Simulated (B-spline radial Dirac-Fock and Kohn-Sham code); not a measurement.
**Energy-loss ionisation edge O6 (5f5/2) of Fl**

System: the Fl atom, [Rn] 5f14 6d10 7s2 7p2 (predicted ground configuration). Model: the first Born approximation with generalised oscillator strengths from a Dirac-Hartree-Slater potential (longitudinal and transverse terms; continuum final states only, so no white lines or fine structure). Program: a B-spline atomic structure program. The edge is taken at 113.3 eV (orbital energy of the model).

The run's input, task.json:

```json
{"items": [{
  "Z": 114,
  "q": 0,
  "cfg": [[1, 0, 2], [2, 0, 2], [2, 1, 6], [3, 0, 2], [3, 1, 6], [3, 2, 10], [4, 0, 2], [4, 1, 6], [4, 2, 10], [4, 3, 14], [5, 0, 2], [5, 1, 6], [5, 2, 10], [5, 3, 14], [6, 0, 2], [6, 1, 6], [6, 2, 10], [7, 0, 2], [7, 1, 2]],
  "A": 290,
  "rrms": 6.1036,
  "do": "eels",
  "beams": [[60, 10], [60, 50], [60, 100], [80, 5], [80, 20], [80, 50], [100, 5], [100, 10], [100, 20], [100, 50], [120, 10], [120, 100], [200, 5], [300, 20]]
}]}
```

Command: `python xray2_run.py task.json out`

Partial cross sections σ(β, Δ) in barn, integrated over a window Δ above the edge and up to the collection semi-angle β, for parallel illumination:

```
E₀ (kV)  β (mrad)  Δ = 25 eV  Δ = 50 eV  Δ = 100 eV  Δ = 200 eV  Δ = 300 eV
     60        10       4810      26800      165000      189000      190000
     60        50       8510      41700      257000      310000      318000
     60       100       8760      42400      261000      318000      328000
     80         5          ?          ?           ?           ?           ?
     80        20       5810      30300      189000      221000      224000
     80        50       6990      34500      213000      258000      265000
    100         5       2840      16100       98800      113000      114000
    100        10       3950      22000      137000      158000      159000
    100        20       5220      27100      169000      199000      201000
    100        50       6040      29900      186000      224000      231000
    120        10       3700      20500      128000      148000      149000
    120       100       5440      26900      167000      202000      208000
    200         5       2390      13700       85700       98800       99400
    300        20       3290      16800      106000      127000      129000
```

Task: Give the row for 80 kV and 5 mrad.

Result: 3010 b for 25 eV, 17000 b for 50 eV, 103000 b for 100 eV, 118000 b for 200 eV, 118000 b for 300 eV.

Values without a named source are computed, but for edge energies of neutral atoms, which are taken from tables.
